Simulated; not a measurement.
Values are calculated unless marked as measured or tabulated.
All-electron atom: Tc4+ in [Kr] 4d3. Level of theory: Dirac Kohn-Sham, PBE, spin-unpolarised, spherical densities, finite nucleus; open shells fill j = l - 1/2 first; Fermi nuclear charge, rms radius 4.4112 fm (a radial shooting solver on a logarithmic mesh with Libxc functionals).

Radial electron density D(r) = 4 pi r^2 rho(r):

r (bohr),D(r) (e/bohr)
0.003852,9.199
0.005016,13.74
0.006531,19.92
0.008505,27.76
0.01107,36.81
0.01442,45.78
0.01878,52.58
0.02445,54.98
0.03184,52.39
0.04179,47.69
0.05441,47.42
0.07085,55.25
0.09226,65.59
0.1201,65.94
0.1564,53.19
0.2037,42.91
0.2652,47.44
0.3454,51.92
0.4497,38.70
0.5856,19.54
0.7625,12.37
1.001,12.37
1.303,8.952
1.697,3.868
2.21,1.034
2.877,0.1739
3.747,0.01577
4.879,0.0005681

D(r) has 4 maxima, at r = 0.0243, 0.107, 0.329, 0.939 bohr, and minima at 0.0483, 0.212, 0.806 bohr, inside which lie 2.04, 11.08, 29.34 electrons.

Cost: the calculation behind this took 0.1 s (wall time) on one thread (processor not recorded).
